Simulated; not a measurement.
Total energies of AlCl2(SMe) (CH3AlCl2S) from the program at r2SCAN-D4/def2-TZVPD, gas phase (1 Eh = 27.2114 eV = 2625.5 kJ/mol). The reference geometry is relaxed at r2SCAN-D4/def2-SVP.

```csv
state,geometry,energy (Eh)
charge 0 singlet,reference,-1601.05280
charge -1 doublet,reference,-1601.05005
free Al atom (doublet),–,-242.33061
free Cl atom (doublet),–,-460.11735
free S atom (triplet),–,-398.08409
free C atom (triplet),–,-37.83299
free H atom (doublet),–,-0.49993
```

Question: Work out the vertical electron affinity, to the doublet.

Answer: E(charge 0 singlet) − E(charge -1 doublet) = -1601.05280 − (-1601.05005) = -0.00275 Eh = -0.07 eV; so near zero that its sign isn't settled.

Question: What is the binding energy per atom against free atoms?

Answer: Atoms: 1 × (-242.33061) + 2 × (-460.11735) + 1 × (-398.08409) + 1 × (-37.83299) + 3 × (-0.49993) = -1599.98218 Eh. Binding: -1599.98218 − (-1601.05280) = 1.07062 Eh = 29.13 eV, or 3.64 eV for each of 8 atoms (no zero-point energy, no counterpoise term).

At r2SCAN-D4/def2-TZVPD the highest occupied level of the charge -1 doublet lies above zero (up to 1.61 eV). Energy differences disagree on whether the electron is bound (positive means bound): -0.07 eV (vertical, to the charge 0 singlet, at r2SCAN-D4/def2-TZVPD), but 0.13 eV at PBE-D4/def2-TZVPD.

Run times: of two timed runs behind this (r2SCAN-D4/def2-TZVPD single point; inputs of 8 atoms), the shorter took 6 s of wall time and the longer 15 s, on 4 threads of Arm Neoverse V2. Launch command: `dft run in.yaml --threads 4 --pin off --events-out ev --progress --plain --max-ram 3916MiB`. The hosts were shared with other jobs. The program was a development build.
